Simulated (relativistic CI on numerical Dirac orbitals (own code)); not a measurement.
**Sensitivity of the levels of Hs LIII to α and to the nuclear radius**

Computed by Dirac-Coulomb-Breit CI, separate exchange-only KLI orbitals for each configuration, derivatives by finite differences, unscaled Slater integrals, QED left out (own radial code, finite nucleus).

Configuration list (outside the closed core [Ar] 3d10): 4s2 4p6 4d10 4f10, 4s2 4p6 4d9 4f11, 4s2 4p5 4d10 4f11, 4s 4p6 4d10 4f11, 4p6 4d10 4f12, 4p6 4d10 4f10 5s2. Levels of other configurations are missing.

With x = (α/α₀)² − 1 an excitation energy changes as ω = ω₀ + qx; K = 2q/ω₀ is the relative enhancement. Terms are leading LS components, so labels can repeat. The field-shift factor is F = δν/δ⟨r²⟩ for the transition from the lowest level.

Lowest level 4s2 4p6 4d10 4f10 5I_8.

```tsv
Level	ω₀ (cm⁻¹)	q (cm⁻¹)	K	F (GHz/fm²)
4s2 4p6 4d10 4f10 3G_5	65357	2819	0.0863	4.06
4s2 4p6 4d10 4f10 3D_2	75216	2075	0.0552	4.17
4s2 4p6 4d10 4f10 3H_6	112247	15720	0.28	9.86
4s2 4p6 4d10 4f10 3F_4	128329	13710	0.214	10.1
4s2 4p6 4d10 4f10 3F_4	135309	9596	0.142	9.68
4s2 4p6 4d10 4f10 1D_2	189411	23970	0.253	16
4s2 4p6 4d10 4f10 5I_7	242867	241900	1.99	72.5
4s2 4p6 4d10 4f10 5I_8	275814	231000	1.67	72.2
4s2 4p6 4d10 4f10 3P_0	289740	40670	0.281	25.5
4s2 4p6 4d10 4f10 5F_5	304441	247200	1.62	77
4s2 4p6 4d10 4f10 3G_4	307260	243000	1.58	76.1
4s2 4p6 4d10 4f10 5G_6	312664	244600	1.56	77.2
4s2 4p6 4d10 4f10 3L_9	315757	229200	1.45	74.6
4s2 4p6 4d10 4f10 5F_3	319815	244300	1.53	77
4s2 4p6 4d10 4f10 3D_1	320483	243100	1.52	76.9
4s2 4p6 4d10 4f10 5S_2	322709	242400	1.5	76.7
4s2 4p6 4d10 4f10 3I_7	342047	239000	1.4	78
4s2 4p6 4d10 4f10 5G_5	342701	252600	1.47	80.6
4s2 4p6 4d10 4f10 3M_10	346303	228900	1.32	76.7
4s2 4p6 4d10 4f10 5D_4	357616	244300	1.37	79.6
4s2 4p6 4d10 4f10 3F_3	358464	247100	1.38	80
4s2 4p6 4d10 4f10 1I_6	372569	240700	1.29	79.9
4s2 4p6 4d10 4f10 3G_5	379468	240300	1.27	80.1
```

At this charge energies of transitions that change n are usually good to better than 1 %, and those within a shell (Δn = 0) to a few per cent.
